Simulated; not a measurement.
Species: V V. Configuration: [Ne] 3s2 3p4 3d3 (not the ground configuration). Method: non-relativistic Kohn-Sham, PBE, spin-unpolarised, spherical densities, point nucleus; computed with a radial shooting solver on a logarithmic mesh with Libxc functionals.

Unscreened Slater integrals over Kohn-Sham orbitals (eV). Empty in this configuration: 4s.

F0(3d,3d): 23.268
F2(3d,3d): 11.214
F4(3d,3d): 7.0724
F0(3d,3p): 24.202
F2(3d,3p): 11.788
G1(3d,3p): 14.541
G3(3d,3p): 8.9506
F0(3d,3s): 24.673
G2(3d,3s): 11.185
F0(3d,2p): 31.537
F2(3d,2p): 6.1501
G1(3d,2p): 4.5119
G3(3d,2p): 2.5591
F0(3d,4s): 13.131
G2(3d,4s): 1.6030
F0(3p,3p): 25.394
F2(3p,3p): 12.844
F0(3p,3s): 25.891
G1(3p,3s): 17.267
F0(3p,2p): 34.325
F2(3p,2p): 6.8774
G0(3p,2p): 2.7086
G2(3p,2p): 2.8240
F0(3p,4s): 13.323
G1(3p,4s): 1.1603
F0(3s,3s): 26.434
F0(3s,2p): 35.055
G1(3s,2p): 2.9184
F0(3s,4s): 13.395
G0(3s,4s): 0.84312
F0(2p,2p): 90.602
F2(2p,2p): 42.593
F0(2p,4s): 14.798
G1(2p,4s): 0.49479
F0(4s,4s): 10.626

Derived for the open shells (J is the average intra-shell exchange parameter used in DFT+U). 3p: J = F2/5 = 2.569 eV; in LS coupling 1D lies 6 F2/25 = 3.083 eV above 3P. 3d: Racah B = F2/49 - 5 F4/441 = 0.1487 eV, C = 35 F4/441 = 0.5613 eV, C/B = 3.78, F4/F2 = 0.631, J = (F2 + F4)/14 = 1.306 eV.

Timing: the run behind this took 0.09 s on one thread (processor not recorded).
